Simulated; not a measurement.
A structure relaxed at PBE0-D4/def2-TZVP, charge 0, multiplicity 1:

Cartesian coordinates in Å:
```
C 0.444 -0.772 2.145
Se 0.449 -1.859 0.501
Zr -0.153 0.138 -1.049
O -1.821 0.865 -0.420
O 1.211 1.477 -0.877
O -0.276 -0.596 -2.813
H -0.448 -0.149 2.196
H 0.440 -1.466 2.984
H 1.340 -0.155 2.188
H -2.765 0.995 -0.395
H 1.710 2.272 -0.719
H -0.132 -0.750 -3.742
```

Problem. Give its formula and SMILES.

Solution. CH6O3SeZr, `C[Se][Zr]([OH])([OH])[OH]`.

Problem. Summarise the bond lengths by kind.

Solution. 1 × C–Se 1.971 Å; 3 × C–H 1.088 to 1.089 Å; 1 × Se–Zr 2.599 Å; 3 × O–Zr 1.915 to 1.925 Å; 3 × H–O 0.952 to 0.953 Å.

Results of the Gaussian-basis code of the program.

Wall-clock time of a run on this molecule: PBE0-D4/def2-TZVP vibrational analysis, 3.1 min. It ran on one NVIDIA H100 GPU, with 2 threads of AMD EPYC 7R13. Shared host and GPU; development build.
